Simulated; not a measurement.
Input (LC-wPBE/def2-TZVPD):

Input:
```yaml
crystal:
  periodic: [false, false, false]
  atoms:
    - {symbol: C, position_ang: [-2.68123845, -0.65613258, -0.67488810]}
    - {symbol: C, position_ang: [-1.33649306, 0.06770196, -0.63759386]}
    - {symbol: C, position_ang: [-1.40607006, 1.31607737, 0.24005172]}
    - {symbol: C, position_ang: [-0.22056100, -0.88944582, -0.16564680]}
    - {symbol: C, position_ang: [1.14994023, -0.31625024, -0.26371769]}
    - {symbol: C, position_ang: [1.98996841, -0.09123223, 0.81007226]}
    - {symbol: C, position_ang: [3.25504564, 0.45214273, 0.73465998]}
    - {symbol: H, position_ang: [-2.64608742, -1.52941083, -1.32969742]}
    - {symbol: H, position_ang: [-3.47377418, 0.00317517, -1.03449624]}
    - {symbol: H, position_ang: [-2.96319789, -0.99915892, 0.32453801]}
    - {symbol: H, position_ang: [-1.08916990, 0.38118246, -1.65861469]}
    - {symbol: H, position_ang: [-1.65242950, 1.04652935, 1.27127186]}
    - {symbol: H, position_ang: [-0.45392818, 1.84780530, 0.25475381]}
    - {symbol: H, position_ang: [-2.17528510, 2.00381371, -0.11680449]}
    - {symbol: H, position_ang: [-0.42583170, -1.19121856, 0.86672849]}
    - {symbol: H, position_ang: [-0.28022650, -1.79962318, -0.77592960]}
    - {symbol: H, position_ang: [1.49881132, -0.04028444, -1.25589027]}
    - {symbol: H, position_ang: [1.61760725, -0.36679407, 1.79425870]}
    - {symbol: H, position_ang: [3.68131382, 0.74656652, -0.21628816]}
    - {symbol: H, position_ang: [3.85864761, 0.60025057, 1.61854513]}
basis:
  gaussian:
    orbitals: def2-TZVPD
hamiltonian:
  xc: {name: LC-wPBE}
magnetization: {spin_polarized: true, initial_magnetization: 1}
output: {forces: true}
```

End of the output:

```
mean field evaluation 1: about -7461.0972 eV, gradient 3.8e1 eV
mean field evaluation 2: about -7465.3050 eV, gradient 2.4e1 eV
mean field evaluation 4: about -7467.8836 eV, gradient 1.5e0 eV
mean field evaluation 8: about -7467.9224 eV, gradient 1.4e-1 eV
mean field evaluation 16: about -7467.8258 eV, gradient 9.7e-3 eV
mean field -7467.82575110 eV, -274.4375344786 hartree, gradient 6.6e-5 eV, S^2 0.818385; 0 other end points of the search recorded, 0 dependent functions left out
the calculation of the forces begins
reference -7467.82575111 eV, -274.4375344791 hartree; 28, 27 occupied and 348, 349 virtual orbitals, 1881 factors
Total energy: -7467.82575111 eV, -274.4375344791 hartree
Atom 0 at    -2.681238    -0.656133    -0.674888 Å, force     0.190939     0.093497     0.037368 eV/Å
Atom 1 at    -1.336493     0.067702    -0.637594 Å, force     0.061213    -0.073549     0.162063 eV/Å
Atom 2 at    -1.406070     1.316077     0.240052 Å, force    -0.017184    -0.199655    -0.096973 eV/Å
Atom 3 at    -0.220561    -0.889446    -0.165647 Å, force    -0.231277     0.133220    -0.060932 eV/Å
Atom 4 at     1.149940    -0.316250    -0.263718 Å, force     0.070288     0.071472     0.077042 eV/Å
Atom 5 at     1.989968    -0.091232     0.810072 Å, force    -0.000426    -0.004551    -0.056492 eV/Å
Atom 6 at     3.255046     0.452143     0.734660 Å, force    -0.170597    -0.067973    -0.065137 eV/Å
Atom 7 at    -2.646087    -1.529411    -1.329697 Å, force     0.008990     0.016009     0.006719 eV/Å
Atom 8 at    -3.473774     0.003175    -1.034496 Å, force     0.020766    -0.001200     0.004771 eV/Å
Atom 9 at    -2.963198    -0.999159     0.324538 Å, force     0.014318     0.010503    -0.013842 eV/Å
Atom 10 at    -1.089170     0.381182    -1.658615 Å, force    -0.005957    -0.002783     0.014476 eV/Å
Atom 11 at    -1.652429     1.046529     1.271272 Å, force    -0.000696    -0.004602    -0.023280 eV/Å
Atom 12 at    -0.453928     1.847805     0.254754 Å, force     0.001967    -0.005928    -0.009720 eV/Å
Atom 13 at    -2.175285     2.003814    -0.116804 Å, force     0.009138    -0.013166    -0.003214 eV/Å
Atom 14 at    -0.425832    -1.191219     0.866728 Å, force     0.002089     0.009310    -0.007525 eV/Å
Atom 15 at    -0.280226    -1.799623    -0.775930 Å, force     0.022745     0.037171     0.026684 eV/Å
Atom 16 at     1.498811    -0.040284    -1.255890 Å, force     0.017564     0.007368    -0.019814 eV/Å
Atom 17 at     1.617607    -0.366794     1.794259 Å, force    -0.000407    -0.005931     0.018005 eV/Å
Atom 18 at     3.681314     0.746567    -0.216288 Å, force    -0.001974     0.001989    -0.035989 eV/Å
Atom 19 at     3.858648     0.600251     1.618545 Å, force     0.008504    -0.001201     0.045791 eV/Å
Dipole moment:    -0.093379    -0.014296    -0.049052 e Å
```
